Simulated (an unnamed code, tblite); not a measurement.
Isomers of AlCl₃ (singlet), found by a short tight-binding search and relaxed with B3LYP-D4/def2-TZVP in the unnamed code.

The xTB rows come from tblite.

Run but left out: HF/def2-TZVPP, MP2/def2-TZVPP, CCSD/def2-TZVPP, CCSD(T)/def2-TZVPP (flagged by the program: other roots).

B: The restricted singlet is unstable towards broken spin symmetry in Hartree–Fock (as tested in another run); at PBE-D4/def2-TZVP, BLYP-D4/def2-TZVP, r2SCAN-D4/def2-TZVP, PBE0-D4/def2-TZVP and others this wasn't settled.

Other spin states were run for one of them alone.

A:

Cartesian coordinates in Å:
```
Al 0.000 0.000 0.000
Cl 1.815 1.010 0.027
Cl -1.228 0.115 -1.672
Cl -0.587 -1.125 1.645
```

B:

```csv
atom,x (Å),y (Å),z (Å)
Al1,1.159,0.000,0.713
Cl2,-2.909,0.832,-1.100
Cl3,2.512,-1.531,0.276
Cl4,-0.761,0.699,0.111
```

Estimate their order by electronic energy at PBE0-D4/def2-TZVP, counted from the lowest.

A (0.00) < B (4.81), in eV.

Do the other levels pick the same lowest one?

All that were run do. Energies above each level's lowest (eV):

| level | A | B |
| --- | --- | --- |
| GFN1-xTB | 0.00 | 3.70 |
| GFN2-xTB | 0.00 | 3.61 |
| PBE-D4/def2-TZVP | 0.00 | 4.16 |
| BLYP-D4/def2-TZVP | 0.00 | 4.04 |
| r2SCAN-D4/def2-TZVP | 0.00 | 4.66 |
| PBE0-D4/def2-TZVP | 0.00 | 4.81 |
| ωB97M-V/def2-TZVP | 0.00 | 5.32 |
Point groups (tolerance 0.1 Å): A D3h, B Cs. Lower isomers may exist.

Timing (inputs of 4 atoms), wall time on Arm Neoverse V2: wB97M-V/def2-TZVP single point in the unnamed code (2 runs), 6.5 s each on 2 threads. Each time covers all that its run computed. The hosts were shared with other jobs. The unnamed code was a development build.
